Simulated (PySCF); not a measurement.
Here is a job for PySCF.
```python
from pyscf import gto, scf, mcscf
import numpy

mol = gto.M(
    atom='''
O     1.143156    0.434993    0.087631
C    -0.100416    0.440010   -0.020638
H    -0.533127    1.444352   -0.085441
C    -0.972920   -0.700211   -0.065652
H    -0.464027   -1.661097    0.004600
H    -1.731427   -0.612092    0.723261
H    -1.583570   -0.658104   -0.977143
H     1.606918   -0.431794    0.151412
''',
    basis='6-31g*',
    charge=1,
    spin=0,
    verbose=4,
)

mf = scf.RHF(mol)
mf.kernel()
mc = mcscf.CASSCF(mf, 6, 8)
mc.fix_spin_(ss=0.0)
mc.kernel()
occ = numpy.linalg.eigvalsh(mc.fcisolver.make_rdm1(mc.ci, mc.ncas, mc.nelecas))[::-1]
ss = mc.fcisolver.spin_square(mc.ci, mc.ncas, mc.nelecas)[0]
print('natural occupations', occ.round(4), ' <S^2>', round(ss, 4))
```

Q: What total energy does CASSCF(8,6)/6-31G* run with PySCF give?

A: -153.276527 Ha

Q: What is the computed natural occupations of the active orbitals (CASSCF(8,6)/6-31G*)?

A: 2.00, 2.00, 1.98, 1.97, 0.03, 0.02

Q: What is the computed number of basis functions (CASSCF(8,6)/6-31G*)?

A: 52

Q: Predict the nuclear repulsion energy from CASSCF(8,6)/6-31G*.

A: 77.5976 Eh

Q: What is the computed SCF-reference Mulliken (on the basis functions themselves) charges in atom order (CASSCF(8,6)/6-31G*)?

A: O1 -0.54, C2 0.45, H3 0.33, C4 -0.69, H5 0.27, H6 0.31, H7 0.31, H8 0.56
